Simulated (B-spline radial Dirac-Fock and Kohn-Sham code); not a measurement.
Model: ΔSCF Dirac-Fock with Breit, self-energy and vacuum polarisation, finite nucleus, configuration average. Program: an atomic code on a B-spline grid. Free neutral atoms.

**Question.** Order these X-ray lines by photon energy, lowest first.
A. At Mζ1
B. Sb Lγ5
C. Sn Lα2
D. Lr Mα2
E. Pu Mα2
F. Tc Lα1

**Answer.** A (2023.9 eV), F (2425.4 eV), E (3341.0 eV), C (3436.3 eV), D (4199.3 eV), B (4219.9 eV).

Values without a named source are computed, but for edge energies of neutral atoms, which are taken from tables.
